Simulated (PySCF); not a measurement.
# Tl(CCH)3 at several levels of theory

Computed with PySCF 2.14.0 (density fitting, no spin-orbit coupling) at the geometry relaxed with PBE:

```xyz
10
Tl(CCH)3 (singlet)
Tl    0.7337    0.0000    0.0000
C    -0.3226    0.0000    1.8513
C    -0.9192    0.0000    2.9265
H    -1.4407    0.0000    3.8759
C    -0.3226    0.0000   -1.8513
C    -0.9192    0.0000   -2.9265
H    -1.4407    0.0000   -3.8759
C     2.8660    0.0000    0.0000
C     4.0957    0.0000    0.0000
H     5.1788    0.0000    0.0000
```

```tsv
level	basis	state	HOMO (eV)	gap (eV)	charge on Tl1 (e)	dipole about the centre of mass (D)	largest force component (eV/Å)
PBE	Tl def2-SVP with ECP60, C def2-SVP, H def2-SVP	singlet	-6.81	3.94	0.29	0.01	0.01
PBE	Tl def2-TZVP with ECP60, C def2-TZVP, H def2-TZVP	singlet	-6.91	3.94	0.70	0.02	0.82
PBE	Tl x2c-SVPall, C x2c-SVPall, H x2c-SVPall	singlet	-6.79	3.94	0.71	0.01	0.20
```

Charges are Mulliken's, which hang on the basis. The relaxation used the grid (50, 194), these runs (75, 302) or, all-electron (x2c bases, spin-free X2C Hamiltonian), (99, 590).

Task: Order these levels, in the first row's basis, by the HOMO–LUMO gap they give here, smallest first.
A. revPBE
B. CAM-B3LYP
C. M06-L
D. r2SCAN

Result: A (3.99 eV), D (4.38 eV), C (4.46 eV), B (8.09 eV).

Task: And their other results?

Result: 
```csv
level,state,HOMO (eV),gap (eV),charge on Tl1 (e),dipole about the centre of mass (D),largest force component (eV/Å)
M06-L,singlet,-7.03,4.46,0.66,0.01,1.01
r2SCAN,singlet,-7.10,4.38,0.44,0.01,0.63
CAM-B3LYP,singlet,-9.37,8.09,0.37,0.01,1.52
revPBE,singlet,-6.75,3.99,0.33,0.01,0.23
```

In the first row's basis the gap widens with exact exchange: 3.9 to 4.5 eV for PBE, revPBE, r2SCAN, M06-L (none); 8.1 eV for CAM-B3LYP (rising or full at long range).

Cost: 7 timed runs behind this (inputs of 10 atoms) needed 6 to 37 s of wall time each (median 10 s), on 2 threads of Arm Neoverse V2. The hosts were shared with other jobs.
